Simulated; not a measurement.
Q: The tennessine ion Ts34+ is in [Xe] 4f14 5d10 5f(5/2: 5, 7/2: 0). Calculated with a radial shooting solver on a logarithmic mesh with Libxc functionals: Dirac Kohn-Sham, relativistic LDA (MacDonald-Vosko exchange, VWN5 correlation), spin-unpolarised, spherical densities, finite nucleus; Fermi nuclear charge, rms radius of each element as measured or else 0.836 A^(1/3) + 0.57 fm. Sub-shells are occupied by j as written (lower j first in brackets). One electron is removed from 5p3/2, 5d3/2, 5d5/2, 5f5/2 in turn, with full relaxation. Which removal costs least, and what does each cost?

A: 5f5/2 1043.9 eV; 5d5/2 1264.5 eV; 5d3/2 1311.8 eV; 5p3/2 1490.2 eV. The 5f5/2 electron leaves first.

Run times: 5 timed runs behind this needed 0.19 to 0.2 s of wall time each (median 0.2 s), on one thread (processor not recorded).
